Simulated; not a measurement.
Results of a calculation; reference values are marked as such.
All-electron atom: N II in [He] 2s2 2p1.5 3p0.5 (fractional occupations, a model configuration).

Level of theory: non-relativistic Kohn-Sham, LDA (Slater exchange, Perdew-Wang correlation), spin-polarised, spherical densities, point nucleus; open shells are filled with parallel spins first (a radial shooting solver on a logarithmic mesh with Libxc functionals).

Energy parts (eV):
part                     energy
total                 -1448.358
kinetic                1441.716
electron-nucleus      -3308.526
Hartree                 571.620
exchange-correlation   -153.168

Orbitals (lengths in bohr, moments of r in powers of bohr):
orbital,occ.,eigenvalue (eV),<r>,<r^2>,<r^4>
1s up,1,-405.3809,0.2315,0.07252,0.01382
1s down,1,-404.1116,0.2308,0.07201,0.01361
2s up,1,-38.0484,1.209,1.740,5.543
2s down,1,-35.0456,1.236,1.825,6.163
2p up,1.5,-26.7290,1.191,1.778,6.870
2p down,0,-23.6220,1.241,1.942,8.332
3p up,0.5,-5.8004,4.582,24.09,910.5
3p down,0,-5.0338,4.887,27.51,1202

The highest occupied level is 3p up at -5.800 eV. The configuration is held as typed, so some empty levels lie below it. The electron density at the nucleus is 205.8 e/bohr^3. The spin density at the nucleus is -0.0549 e/bohr^3 (1s -0.4089, 2s 0.3540), a Fermi contact field of -2.88 T. Virial ratio -V/T = 2.00461. Spin moment in Bohr magnetons: 2.

The run behind this needed 0.07 s on one thread (processor not recorded).
